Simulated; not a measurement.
CClF₂, charge +1, singlet, at a GFN2-xTB geometry (a state made from the parent by changing its charge); B3LYP/STO-3G.

The input:
Input:
```yaml
crystal:
  periodic: [false, false, false]
  atoms:
    - {symbol: F, position_ang: [-1.13330522, -0.97686171, 0.02942727]}
    - {symbol: C, position_ang: [-0.35818438, 0.02660437, 0.00008232]}
    - {symbol: F, position_ang: [-0.97656473, 1.13357362, -0.02894239]}
    - {symbol: Cl, position_ang: [1.24340799, -0.09235491, -0.00028575]}
basis:
  gaussian:
    orbitals: STO-3G
hamiltonian:
  xc: b3lyp
total_charge: 1
scf: {lower_state_search: off}
```

What does the program print? Leave out banner, timings and long lists.


```
Functional definition: B3LYP
these checks for a lower state are left out or cut short: stability, starts, cluster_reference, orbital_swaps, neighbouring_geometries, increment
315 factors; integrals over basis functions are off by at most 3.0e-5 eV
mean field evaluation 1: about -18752.1358 eV, gradient 3.4e1 eV
mean field evaluation 2: about -18748.8428 eV, gradient 5.1e1 eV
mean field evaluation 4: about -18755.6658 eV, gradient 8.7e-1 eV
mean field evaluation 8: about -18755.6651 eV, gradient 1.5e-3 eV
mean field -18755.66509211 eV, -689.2579790886 hartree, gradient 3.6e-6 eV, S^2 0.000000; 0 other end points of the search recorded, 0 dependent functions left out
reference -18755.66519690 eV, -689.2579829396 hartree; 20, 20 occupied and 4, 4 virtual orbitals, 315 factors
Total energy: -18755.66519690 eV, -689.2579829396 hartree
Checks for a lower state left out: stability, starts, cluster_reference, orbital_swaps, neighbouring_geometries, increment
```
